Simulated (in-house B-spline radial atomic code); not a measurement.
# Neutral flerovium: [Rn] 5f14 6d10 7s2 7p2

Computed with an all-electron radial atomic-structure program (B-spline basis): Dirac-Kohn-Sham LDA VWN5, spherical fractional occupations, Fermi nucleus of rms radius 6.10357 fm.

Screening seen three ways: the hydrogenic charge with the same mean radius, Z_r = [3n² - l(l+1)]/(2<r>), the one with the same energy, Z_e = n√(-2ε), and Slater's rules. Values are occupation-weighted means over j. An effective charge above Z reflects the relativistic contraction of the inner shells.

```
shell  electrons   ε (eV)  <r> (bohr)     Z_r     Z_e  Slater
   1s          2  -200780    0.009494  157.99  121.48  113.70
   2s          2   -41156     0.03889  154.29  110.00  109.85
   2p          6   -32216     0.03911  127.85   97.32  109.85
   3s          2   -11073      0.1034  130.53   85.58  102.75
   3p          6  -8648.3      0.1116  111.98   75.64  102.75
   3d         10  -6601.2      0.1059   99.13   66.08   92.85
   4s          2  -3190.1       0.222  108.10   61.25   86.25
   4p          6  -2391.5      0.2468   93.18   53.03   86.25
   4d         10  -1650.9      0.2598   80.83   44.06   74.85
   4f         14  -1072.9      0.2466   73.01   35.52   63.45
   5s          2  -843.25      0.4376   85.69   39.36   56.35
   5p          6  -570.81      0.5013   72.81   32.39   56.35
   5d         10  -307.17      0.5737   60.14   23.76   42.85
   6s          2  -160.93      0.8859   60.95   20.64   24.35
   5f         14  -96.797      0.6759   46.60   13.34   31.45
   6p          6  -84.673       1.091   48.60   14.97   24.35
   6d         10  -17.096       1.556   32.77    6.73   10.85
   7s          2  -15.449        2.18   33.72    7.46    5.65
   7p          2  -4.1157       3.523   20.58    3.85    5.65
```

The least bound orbital is 7p3/2 at -2.737 eV, and it is also the most diffuse (<r> = 3.935 bohr).

Spin-orbit splittings of the orbital energies (j = l + 1/2 above j = l - 1/2 when positive): 2p 12000 eV, 3p 2910 eV, 3d 485.7 eV, 4p 833.9 eV, 4d 132 eV, 4f 39.07 eV, 5p 242.9 eV, 5d 33.92 eV, 5f 7.387 eV, 6p 52.82 eV, 6d 4.352 eV, 7p 4.135 eV.

Time and hardware: the calculation behind this took 3.1 s of wall time on one thread (processor not recorded).
